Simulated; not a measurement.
Computed order of ionisation of scandium. At each step one electron was removed from each of the four highest sub-shells of the ion before, moves of one valence electron (up to charge 6) and the configuration listed by NIST were tried, and the lowest configuration was kept. Level of theory: Dirac Kohn-Sham, BLYP, spin-unpolarised, spherical densities, finite nucleus; Fermi nuclear charge, rms radius of each element as measured or else 0.836 A^(1/3) + 0.57 fm (a radial shooting solver on a logarithmic mesh with Libxc functionals). Sub-shells are occupied by j as written (lower j first in brackets).

| species | lowest configuration found | NIST configuration | margin to the next tried (eV) | IE (eV) | NIST IE (eV) | kind |
|---|---|---|---|---|---|---|
| Sc | [Ar] 3d(3/2: 1, 5/2: 0) 4s2 | same | 1.659 | 6.822 | 6.561 | exp. |
| Sc+ | [Ar] 3d(3/2: 1, 5/2: 0) 4s1 | same | 0.779 | 12.904 | 12.800 | exp. |
| Sc2+ | [Ar] 3d(3/2: 1, 5/2: 0) | same | 3.142 | 24.889 | 24.757 | exp. |
| Sc3+ | [Ar] | same | 32.049 | 73.541 | 73.489 | exp. |
| Sc4+ | [Ne] 3s2 3p(1/2: 2, 3/2: 3) | same | 0.592 | 92.833 | 91.95 | semi-emp. |
| Sc5+ | [Ne] 3s2 3p(1/2: 2, 3/2: 2) | same | 0.638 | 113.14 | 110.68 | semi-emp. |
| Sc6+ | [Ne] 3s2 3p(1/2: 2, 3/2: 1) | same | 0.687 | 134.37 | 138.0 | semi-emp. |
| Sc7+ | [Ne] 3s2 3p(1/2: 2, 3/2: 0) | same | 0.737 | 157.24 | 158.1 | semi-emp. |
| Sc8+ | [Ne] 3s2 3p(1/2: 1, 3/2: 0) | same | 22.886 | 180.15 | 180.0 | exp. |
| Sc9+ | [Ne] 3s2 | same | 22.985 | 226.64 | 225.18 | semi-emp. |
| Sc10+ | [Ne] 3s1 | same | 393.03 | 250.46 | 249.80 | semi-emp. |
| Sc11+ | [Ne] | same | 402.76 | 687.82 | 687.4 | exp. |
| Sc12+ | [He] 2s2 2p(1/2: 2, 3/2: 3) | same | 5.098 | 762.66 | 758 | semi-emp. |
| Sc13+ | [He] 2s2 2p(1/2: 2, 3/2: 2) | same | 5.373 | 840.09 | 833 | semi-emp. |

Reference values: NIST Atomic Spectra Database (exp. = measured, semi-emp. = semi-empirical, theory = theoretical value adopted there). Spin polarisation and multiplet splitting are left out, so open shells lie too high by an amount that depends on their filling.

Beside tabulated values, note that spin-unpolarised runs miss the spin-polarisation part of the exchange energy of open shells.

Time and hardware: 15 timed runs behind this took 0.06 to 5 s of wall time each (median 0.13 s), on one thread (processor not recorded).
